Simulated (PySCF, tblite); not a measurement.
Compound: C4H11ClSi2.
Z-matrix (Å and degrees, GFN2-xTB geometry), rows numbered from 1:
```
C 
C   1  1.5237
Si  2  1.9291  1  116.44
C   3  1.9202  2   87.95  1  -123.30
Si  4  1.9147  3   92.20  2     2.61
C   5  1.9103  2  113.26  1  -122.11
Cl  6  1.7830  5  108.27  2  -172.87
H   1  1.0892  2  110.86  3   -66.40
H   1  1.0893  2  111.13  3   173.43
H   1  1.0877  2  110.63  3    53.43
H   2  1.0924  1  107.71  3   126.52
H   3  1.4642  2  115.03  1   119.54
H   3  1.4631  2  113.56  1    -8.28
H   4  1.0869  3  114.35  2  -115.51
H   4  1.0858  3  114.58  2   121.27
H   5  1.4649  2  116.31  1     3.80
H   6  1.0869  5  112.90  2   -55.12
H   6  1.0867  5  113.43  2    68.97
```

Jobs on this species (18 atoms, 80 electrons) with PySCF (density fitting). Hardware of each: Arm Neoverse N1, one thread, no GPU (shared host). The host was shared with other jobs, so the times are rough.

Problem. Rank these jobs by wall time, shortest first.
A. CAM-B3LYP/def2-SVPD; 8 singlets by full TDDFT, 3 Tamm–Dancoff triplets, polarisability; 243 basis functions
B. PBE0/pcSseg-1; shieldings, ring-centre shieldings, charges and field gradients, density and orbital grids written; 195 basis functions

Solution. B (77 s), A (2.1 min).

All jobs:

| level and settings | work | basis functions | SCF cycles | wall time |
| --- | --- | --- | --- | --- |
| PBE0/pcSseg-1 | shieldings, ring-centre shieldings, charges and field gradients, density and orbital grids written | 195 | 12 | 77 s |
| CAM-B3LYP/def2-SVPD | 8 singlets by full TDDFT, 3 Tamm–Dancoff triplets, polarisability | 243 | 12 | 2.1 min |
